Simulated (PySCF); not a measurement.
HCl2HfO, charge +1, quintet, at a GFN2-xTB geometry of the parent state (such geometries of metal compounds can be far from the true shape) (the quintet is an excited spin state, set on purpose: as Hf(IV) with no d electrons, this cation should have a closed-shell singlet ground state) (core potentials on Hf).

The PySCF input:
```python
from pyscf import gto, scf, dft

mol = gto.M(
    atom='''
Hf    0.262805   -0.174646   -0.079199
Cl   -1.765701   -0.978754    0.317014
Cl   -0.154209    1.910895   -0.707713
O     1.430908   -0.324711    1.334596
H     2.269273   -0.674202    1.667476
''',
    basis='def2-tzvp',
    ecp={'Hf': 'def2-tzvp'},
    charge=1,
    spin=4,
    verbose=5,
)

mf = dft.UKS(mol)
mf.xc = 'b3lyp'
mf = mf.density_fit(auxbasis='def2-universal-jkfit')
mf.kernel()
```

### Question
What does this run give for the total energy, nuclear repulsion energy, HOMO energy?

### Answer

```yaml
total_energy: -1043.8636 Eh
nuclear_repulsion_energy: 222.1678 Eh
HOMO energy: -8.16 eV
```

These values belong to the state on which the SCF converged, which isn't shown to be the lowest quintet.
